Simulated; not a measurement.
Harmonic frequencies (cm⁻¹) at PBE0-D4/def2-TZVP from the program: 24, 109, 158, 208, 244, 248, 448, 554, 654, 711, 756, 788, 804, 829, 875, 901, 933, 1089, 1276, 1444, 1449, 2183, 2635, 2678, 3048, 3128, 3140.

Each molecule was computed in one conformer, which needn't be the lowest.

Problem. Which molecule is it?
A. `[SiH3]C1B[SiH2]1`
B. `BSC(F)[SiH3]`
C. `C[SiH](F)BS`
D. `BCS[SiH2]F`

Solution. C.

Wall-clock times of runs on species here: PBE0-D4/def2-TZVP vibrational analysis (4 runs), 2 to 4 min each. They ran on 2 to 4 threads of Arm Neoverse V1 (where recorded). Some shared hosts; development build.
